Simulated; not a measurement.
Reaction (formal exchange of groups at a C–Zn bond): `F[CH2][Zn][F]` + `C#CC` → `CC#CCF` + `[F][ZnH]`

Gas-phase electronic energies from the program, PBE0-D4/def2-TZVP geometries. CBS: MP2 limit from def2 TZ/QZ plus the TZ coupled-cluster correction, frozen cores. This one scheme is used for every species. DFT in def2-TZVPP. B3LYP here is the variant with VWN-RPA as its local correlation; programs differ in this. Scalar relativity is left out up to krypton. One conformer a species, not always the lowest.

`F[CH2][Zn][F]`:

```xyz
6

F     0.488   -1.093   -1.264
C    -0.056   -0.727   -0.038
Zn    0.036    1.203    0.182
F     0.119    2.940    0.378
H    -1.090   -1.081   -0.006
H     0.502   -1.242    0.749
```

`C#CC`:

```xyz
7

C     0.232    1.674   -0.183
C     0.068    0.493   -0.054
C    -0.129   -0.935    0.102
H     0.376    2.722   -0.298
H     0.086   -1.248    1.127
H    -1.161   -1.212   -0.126
H     0.528   -1.494   -0.568
```

`CC#CCF`:

Cartesian coordinates in Å:
```
C -0.370 -0.777 -1.873
C -0.109 -0.251 -0.549
C 0.106 0.194 0.546
C 0.366 0.716 1.874
F 0.456 2.097 1.870
H 0.460 -1.396 -2.222
H -0.503 0.040 -2.587
H -1.278 -1.384 -1.884
H 1.310 0.323 2.264
H -0.438 0.438 2.562
```

`[F][ZnH]`:

```xyz
3

F    -1.075    1.096    0.655
Zn    0.052   -0.053   -0.032
H     1.022   -1.043   -0.623
```

```json
{"level": "BLYP-D4", "ΔE (kcal/mol)": "-3.3", "difference from CCSD(T)/CBS": "-0.6"}
{"level": "B97M-V", "ΔE (kcal/mol)": "-6.5", "difference from CCSD(T)/CBS": "-3.8"}
{"level": "PBE0-D4", "ΔE (kcal/mol)": "-5.1", "difference from CCSD(T)/CBS": "-2.4"}
{"level": "B2PLYP", "ΔE (kcal/mol)": "-3.9", "difference from CCSD(T)/CBS": "-1.2"}
{"level": "PBE0", "ΔE (kcal/mol)": "-4.9", "difference from CCSD(T)/CBS": "-2.2"}
{"level": "B3LYP", "ΔE (kcal/mol)": "-3.9", "difference from CCSD(T)/CBS": "-1.2"}
{"level": "r2SCAN0", "ΔE (kcal/mol)": "-5.1", "difference from CCSD(T)/CBS": "-2.4"}
{"level": "CCSD/def2-SVP", "ΔE (kcal/mol)": "-6.8", "difference from CCSD(T)/CBS": "-4.1"}
{"level": "CCSD(T)/def2-TZVPP", "ΔE (kcal/mol)": "-4.1", "difference from CCSD(T)/CBS": "-1.4"}
{"level": "SCS-MP2/def2-QZVPP", "ΔE (kcal/mol)": "-3.3", "difference from CCSD(T)/CBS": "-0.6"}
{"level": "CCSD(T)/CBS", "ΔE (kcal/mol)": "-2.7", "difference from CCSD(T)/CBS": "0"}
```

Largest T1 diagnostic among the species: 0.018.

From r2SCAN to r2SCAN0 (25 % exact exchange), in def2-TZVPP and without D4, ΔE moves by −0.7 kcal/mol. Leaving LDA and LC-ωPBE aside and taking each functional with its dispersion term where it has one, the values spread over 3.3 kcal/mol, from B97M-V to BLYP-D4. LDA lies −2.2 kcal/mol from PBE without D4. At CCSD(T), def2-SVP lies −4.2 kcal/mol from the extrapolated value and def2-TZVPP −1.4 kcal/mol.

CCSD(T)/CBS has its own doubt, a few kJ/mol, so smaller differences from it don't rank the levels.

Wall times of runs on species here (3 to 10 atoms): LC-wPBE/def2-TZVPP single point (3 runs), 0.75 to 2.8 s each on 2 to 4 threads; PBE0-D4/def2-TZVPP single point (4 runs), 0.75 to 3 s each on 2 to 4 threads; CCSD(T)/def2-SVP single point (2 runs), 0.45 to 3.7 s each on 2 to 4 threads; PBE0-D4/def2-TZVP relaxation (4 runs), 4.9 to 24 s each on 2 to 4 threads; PBE0-D4/def2-TZVP vibrational analysis (4 runs), 9.5 s to 4.5 min each on 2 to 4 threads; MP2/def2-QZVPP single point, 76 s on 2 threads. They ran on AMD EPYC 7R13 or Arm Neoverse V1 (where recorded). Some hosts were shared, so the times are rough. The program was a development build.
